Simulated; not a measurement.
PBE against PBE0 for cyclotrisilazane. Each level is taken at its own relaxed geometries (where no basis is named, def2-TZVP; DFT functionals carry a dispersion term only where D3 is named).

The structure compared is the lowest at PBE0 among those that both levels reach and that pass the checks made (modes over 15 cm⁻¹, clear bonding, no singlet with degenerate open orbitals and, where defined, T1 under 0.022 for singlets or 0.03 for open shells and <S²> within 0.1 of the pure value). Its geometry at PBE0:

```xyz
15

Si     1.6935    -0.4017    -0.4252
N      0.2645    -1.3757    -0.4295
Si    -1.1611    -1.2529     0.5419
N     -1.4578     0.4352     0.6969
Si    -0.5495     1.5827    -0.2279
N      1.1406     1.2105    -0.1864
H      2.3674    -0.6522    -1.7298
H      2.6719    -0.7308     0.6506
H      0.2408    -2.0977    -1.1350
H     -2.2176    -2.0172    -0.1781
H     -1.0409    -1.8392     1.9074
H     -1.9320     0.7684     1.5221
H     -0.7514     2.9324     0.3621
H     -1.0236     1.5679    -1.6343
H      1.7551     1.8702     0.2654
```
Charge 0, spin multiplicity 1.

```tsv
quantity	PBE	r2SCAN	B3LYP (VWN5)	PBE0
mean N–H bond of the singlet (Å)	(withheld)	1.010	1.010	1.009
mean N–Si bond of the singlet (Å)	(withheld)	1.729	1.733	1.727
mean Si–H bond of the singlet (Å)	(withheld)	1.488	1.485	1.489
highest mode of the singlet (cm⁻¹)	(withheld)	3598	3586	3636
harmonic zero-point energy of the singlet (kcal/mol)	(withheld)	63.78	63.92	64.03
```

Question: Estimate the withheld PBE values from the levels shown.

Answer: 
- mean N–H bond of the singlet (Å), PBE: 1.018
- mean N–Si bond of the singlet (Å), PBE: 1.742
- mean Si–H bond of the singlet (Å), PBE: 1.498
- highest mode of the singlet (cm⁻¹), PBE: 3518
- harmonic zero-point energy of the singlet (kcal/mol), PBE: 61.96

PBE − PBE0: mean N–H bond of the singlet (Å) +0.009; mean N–Si bond of the singlet (Å) +0.015; mean Si–H bond of the singlet (Å) +0.009; highest mode of the singlet (cm⁻¹) -119; harmonic zero-point energy of the singlet (kcal/mol) -2.07.

Singlets are unrestricted at PBE, r2SCAN, B3LYP (VWN5), PBE0. Only some starts were tried; other isomers or loose complexes may lie lower. Multiplicity 3 is left out (a mode under 15 cm⁻¹ at PBE0). Multiplicity 5 is left out (unconverged or unlike at the two levels, or too high above the lowest end found). Modes are matched by rank, not by symmetry. 

PBE0 is itself an approximate functional, so these are differences between two approximations. Differences are taken before rounding.
Bonds are judged by distance (1.2 times the sum of covalent radii, 1.32 for bridging hydrogen, 1.5 where pieces are held stiffly; atoms across a flat four-ring of two O, N, S or halogen bridges, and doubly bridged s-block atoms, are not joined).
